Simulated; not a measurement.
Po1.25+, configuration [Hg] 6p(1/2: 2, 3/2: 0.75) (fractional occupations, a model configuration). Calculated with a radial shooting solver on a logarithmic mesh with Libxc functionals: Dirac Kohn-Sham, BLYP, spin-unpolarised, spherical densities, finite nucleus; Fermi nuclear charge, rms radius 5.5628 fm.

Spin-orbit splittings of the eigenvalues, e(l+1/2) - e(l-1/2), with zeta = 2 splitting/(2l+1) and mean radii in bohr:

shell  occ.  splitting (eV)  zeta (eV)  <r> j=l-1/2  <r> j=l+1/2
2p        6            2457       1638      0.05291      0.06208
3p        6           551.9      368.0       0.1587       0.1754
3d       10           116.6      46.63       0.1521       0.1571
4p        6           137.0      91.31       0.3704       0.4053
4d       10           25.56      10.22       0.4079       0.4190
4f       14           5.979      1.708       0.4262       0.4322
5p        6           27.20      18.14       0.8592       0.9470
5d       10           3.448      1.379        1.152        1.192
6p     2.75           2.828      1.886        2.405        2.711

Time and hardware: the run behind this needed 0.19 s (wall time) on one thread (processor not recorded).
